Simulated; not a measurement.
A set of 12 reactions (hydrolysis), with CCSD(T)/CBS values in kJ/mol:

```csv
reaction,ΔE
`COB(F)OC` + H₂O → `COB(O)OC` + H–F,16.1
`C=C[SiH](Cl)/C=C\[SiH](Cl)Cl` + H₂O → `C=C[SiH](O)Cl` + `C=C[SiH](Cl)Cl`,-104.8
`C=COCCO` + H₂O → `C=COCO` + CH₃OH,52.2
`C[B](F)[GeH3]` + H₂O → `O[B](F)[GeH3]` + CH₄,-140.5
`[SiH3]CO[SiH2]Cl` + H₂O → `O[SiH2]OC[SiH3]` + HCl,9.5
`CCB(O)O[SiH3]` + H₂O → `CCB(O)O` + `O[SiH3]`,6.2
`C[SiH](I)CF` + H₂O → `C[SiH](O)CF` + HI,5.1
`C#[C][Hf]([F])([F])[F]` + H₂O → `[OH][Hf]([F])([F])[F]` + `C#C`,-99.8
`[SH][In]([SH])[Br]` + H₂O → `[OH][In]([SH])[Br]` + H₂S,64.4
`[OH][W]([OH])([OH])([OH])([F])[Cl]` + H₂O → `[OH][W]([OH])([OH])([OH])([OH])[F]` + HCl,24.2
`C=C(C)[SiH2]F` + H₂O → `C=C(C)O` + `F[SiH3]`,55.5
`[SiH3]OB(Cl)Cl` + H₂O → `OB(Cl)O[SiH3]` + HCl,-46.1
```

Gas-phase electronic energies from the program, PBE0-D4/def2-TZVP geometries. CCSD(T)/CBS is the MP2 limit (def2-TZVPP, def2-QZVPP) plus CCSD(T) − MP2 in def2-TZVPP, frozen cores. This one scheme is used for every species. DFT in def2-TZVPP. B3LYP here is the variant with VWN-RPA as its local correlation; programs differ in this. def2 core potentials past Kr. For Br, Ge, Hf, I, In, W outer-core shells are correlated without core-valence functions, which leaves a few kJ/mol of doubt a bond. Scalar relativity is left out up to krypton. Each species was taken in one conformer, which may not be the lowest.

Task: Give the mean, mean absolute and largest difference (level minus CCSD(T)/CBS, kJ/mol) for: PBE-D4, r2SCAN-D4, PBE0-D4, B3LYP-D4, ωB97X-V, PBE, PBE0, B3LYP, CCSD/def2-TZVPP, HF/def2-QZVPP, MP2/def2-QZVPP, SCS-MP2/def2-QZVPP, MP2/CBS(def2), CCSD/CBS(def2). (An estimate is asked.)

Result: the program gave:
```tsv
level	mean	mean absolute	largest
PBE-D4	-0.6	4.5	-13.1
r2SCAN-D4	-4.9	5.5	-14.4
PBE0-D4	-0.3	3.7	-10.6
B3LYP-D4	-4.5	5.1	-11.4
ωB97X-V	-6.1	6.5	-14.8
PBE	-4.3	5.4	-18.3
PBE0	-3.7	4.8	-15.3
B3LYP	-10.5	11.4	-24.8
CCSD/def2-TZVPP	-5.7	5.9	-13.3
HF/def2-QZVPP	-13.3	14.9	-43.2
MP2/def2-QZVPP	2.1	3.0	7.6
SCS-MP2/def2-QZVPP	-2.0	2.4	-5.9
MP2/CBS(def2)	3.7	4.4	10.5
CCSD/CBS(def2)	-1.8	2.0	-6.4
```

The largest T1 diagnostic in the set is 0.022, for `[OH][W]([OH])([OH])([OH])([OH])[F]` (customary mark 0.02).

CCSD(T)/CBS is a level of theory with its own doubt, and the functionals carry their triple-zeta basis error, so these figures describe this set and don't rank the functionals.

Wall-clock times of runs on species here (2 to 16 atoms): PBE-D4/def2-TZVPP single point (35 runs), 0.2 to 25 s each on 2 to 4 threads, plus one NVIDIA H100 GPU for 5 of the runs; B3LYP-D4/def2-TZVPP single point (35 runs), 0.25 to 37 s each on 2 to 4 threads, plus one NVIDIA H100 GPU for 5 of the runs; MP2/def2-QZVPP single point (25 runs), 2.8 to 38 s each on 2 to 4 threads, plus one NVIDIA H100 GPU for 6 of the runs; PBE0-D4/def2-TZVP vibrational analysis (27 runs), 0.8 s to 4.5 min each on 2 to 4 threads, plus one NVIDIA H100 GPU for 3 of the runs. They ran on various AMD EPYC, Arm Neoverse and Intel Xeon processors (where recorded). Some hosts and some GPUs were shared, so the times are rough. The program was a development build.
